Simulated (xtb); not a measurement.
xtb input (GFN2-xTB):

```bash
xtb mol.xyz --gfn 2 --sp --chrg -1 --uhf 0
```
mol.xyz:
```
6

O      1.39901660    -0.49795935     0.03366731
B      0.19588406    -0.06972205     0.00471395
O     -0.98129508    -0.92517319    -0.15754506
O     -0.18219759     1.33930127     0.12954563
H     -1.78320164    -0.46787925     0.10955747
H     -1.08041008     1.48713965    -0.17847023
```

End of the output:

```
         :::::::::::::::::::::::::::::::::::::::::::::::::::::
         ::                     SUMMARY                     ::
         :::::::::::::::::::::::::::::::::::::::::::::::::::::
         :: total energy             -14.750825967769 Eh    ::
         :: gradient norm              0.031831540647 Eh/a0 ::
         :: HOMO-LUMO gap              7.480714356598 eV    ::
         ::.................................................::
         :: SCC energy               -14.821475905491 Eh    ::
         :: -> isotropic ES            0.299879547121 Eh    ::
         :: -> anisotropic ES         -0.003416405724 Eh    ::
         :: -> anisotropic XC         -0.003320219585 Eh    ::
         :: -> dispersion             -0.002232276763 Eh    ::
         :: repulsion energy           0.070649937721 Eh    ::
         :: add. restraining           0.000000000000 Eh    ::
         :: total charge              -1.000000000000 e     ::
         :::::::::::::::::::::::::::::::::::::::::::::::::::::

           -------------------------------------------------
          |                Property Printout                |
           -------------------------------------------------

    * Orbital Energies and Occupations

         #    Occupation            Energy/Eh            Energy/eV
      -------------------------------------------------------------
         1        2.0000           -0.4635769             -12.6146
         2        2.0000           -0.4585082             -12.4766
         3        2.0000           -0.3817689             -10.3885
         4        2.0000           -0.3410963              -9.2817
         5        2.0000           -0.3371993              -9.1757
         6        2.0000           -0.2980492              -8.1103
         7        2.0000           -0.2599635              -7.0740
         8        2.0000           -0.2269646              -6.1760
         9        2.0000           -0.2262370              -6.1562
        10        2.0000           -0.1922847              -5.2323
        11        2.0000           -0.1570562              -4.2737
        12        2.0000           -0.1329374              -3.6174 (HOMO)
        13                          0.1419738               3.8633 (LUMO)
Note: The following floating-point exceptions are signalling: IEEE_DENORMAL
normal termination of xtb
        14                          0.2732392               7.4352
        15                          0.3577443               9.7347
        16                          0.4445391              12.0965
        17                          0.6081398              16.5483
        18                          0.8978698              24.4323
      -------------------------------------------------------------
                  HL-Gap            0.2749112 Eh            7.4807 eV
             Fermi-level            0.0045182 Eh            0.1229 eV

     #   Z          covCN         q      C6AA      α(0)
     1   8 O        0.789    -0.728    29.525     7.283
     2   5 B        2.349     0.536    20.066     8.542
     3   8 O        1.586    -0.624    25.776     6.851
     4   8 O        1.586    -0.624    25.776     6.851
     5   1 H        0.805     0.220     1.023     1.588
     6   1 H        0.805     0.220     1.023     1.588

 Mol. C6AA /au·bohr⁶  :        480.262808
 Mol. C8AA /au·bohr⁸  :      10893.010818
 Mol. α(0) /au        :         32.704067

Wiberg/Mayer (AO) data.
largest (>0.10) Wiberg bond orders for each atom

 ---------------------------------------------------------------------------
     #   Z sym  total        # sym  WBO       # sym  WBO       # sym  WBO
 ---------------------------------------------------------------------------
     1   8 O    1.807 --     2 B    1.656
     2   5 B    3.353 --     1 O    1.656     3 O    0.844     4 O    0.844
     3   8 O    1.877 --     5 H    0.932     2 B    0.844
     4   8 O    1.877 --     6 H    0.932     2 B    0.844
     5   1 H    0.952 --     3 O    0.932
     6   1 H    0.952 --     4 O    0.932
 ---------------------------------------------------------------------------

Topologies differ in total number of bonds
Writing topology from bond orders to xtbtopo.mol

molecular dipole:
                 x           y           z       tot (Debye)
 q only:       -1.543       0.549      -0.037
   full:       -2.225       0.792      -0.054       6.004
molecular quadrupole (traceless):
                xx          xy          yy          xz          yz          zz
 q only:       -1.478      -0.449      -2.688      -0.621      -1.374       4.166
  q+dip:       -1.330      -0.845      -3.546      -0.796      -1.837       4.876
   full:       -1.294      -0.946      -3.760      -0.803      -1.849       5.054

           -------------------------------------------------
          | TOTAL ENERGY              -14.750825967769 Eh   |
          | GRADIENT NORM               0.031831540647 Eh/α |
          | HOMO-LUMO GAP               7.480714356598 eV   |
           -------------------------------------------------

------------------------------------------------------------------------
------------------------------------------------------------------------
 total:
 SCF:
```
